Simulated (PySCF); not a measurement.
The aim was a calculation of C5H7O2, doublet (typed; the unrestricted solution is spin-contaminated), at a GFN2-xTB geometry with MP2/STO-3G (PySCF).

PySCF was given this input:
```python
from pyscf import gto, scf, mp

mol = gto.Mole()
mol.atom = '''
C     2.56636558    0.23350474    0.29340626
C     1.14134918   -0.18250923   -0.02622152
O     0.91431250   -1.20721560   -0.66986851
C     0.10363900    0.64782749    0.41822252
C    -1.14751143    0.14875253    0.02773667
C    -2.37558627    0.95372990    0.41639609
O    -1.25186667   -0.89325361   -0.61805565
H     3.17950392   -0.65557475    0.41212215
H     2.59938585    0.84111671    1.19153572
H     2.94708011    0.81008515   -0.54780527
H     0.24581702    1.55015865    0.97993400
Hh    -2.26541322    1.35016193    1.42097945
H    -3.25531962    0.31990336    0.35332843
H    -2.48015701    1.78006996   -0.28394117
'''
mol.basis = 'sto-3g'
mol.charge = 0
mol.spin = 1
mol.verbose = 4
mol.build()

mf = scf.UHF(mol)
mf.kernel()

pt = mp.MP2(mf)
pt.kernel()
print('E(MP2) = %.10f' % pt.e_tot)
```

Output, abridged:

```
Traceback (most recent call last):
  File "input.py", line 24, in <module>
  File "site-packages/pyscf/gto/mole.py", line 2558, in build
  File "site-packages/pyscf/gto/mole.py", line 394, in format_atom
  File "site-packages/pyscf/gto/mole.py", line 394, in <listcomp>
  File "site-packages/pyscf/gto/mole.py", line 373, in str2atm
  File "site-packages/pyscf/data/elements.py", line 1218, in _atom_symbol
RuntimeError: Unsupported atom symbol HH
```

**Question.** What went wrong, and how is it mended?

**Answer.** The element symbol of atom 12 was typed as Hh. The program stops before any SCF cycle: `RuntimeError: Unsupported atom symbol HH`. Mend: type H.
```diff
 mol.atom = '''
-C     2.56636558    0.23350474    0.29340626
-C     1.14134918   -0.18250923   -0.02622152
-O     0.91431250   -1.20721560   -0.66986851
-C     0.10363900    0.64782749    0.41822252
-C    -1.14751143    0.14875253    0.02773667
-C    -2.37558627    0.95372990    0.41639609
-O    -1.25186667   -0.89325361   -0.61805565
-H     3.17950392   -0.65557475    0.41212215
-H     2.59938585    0.84111671    1.19153572
-H     2.94708011    0.81008515   -0.54780527
-H     0.24581702    1.55015865    0.97993400
-Hh    -2.26541322    1.35016193    1.42097945
-H    -3.25531962    0.31990336    0.35332843
-H    -2.48015701    1.78006996   -0.28394117
+    C     2.566366    0.233505    0.293406
+    C     1.141349   -0.182509   -0.026222
+    O     0.914312   -1.207216   -0.669869
+    C     0.103639    0.647827    0.418223
+    C    -1.147511    0.148753    0.027737
+    C    -2.375586    0.953730    0.416396
+    O    -1.251867   -0.893254   -0.618056
+    H     3.179504   -0.655575    0.412122
+    H     2.599386    0.841117    1.191536
+    H     2.947080    0.810085   -0.547805
+    H     0.245817    1.550159    0.979934
+    H    -2.265413    1.350162    1.420979
+    H    -3.255320    0.319903    0.353328
+    H    -2.480157    1.780070   -0.283941
 '''
```
The mended run converges to -339.01530 Eh.
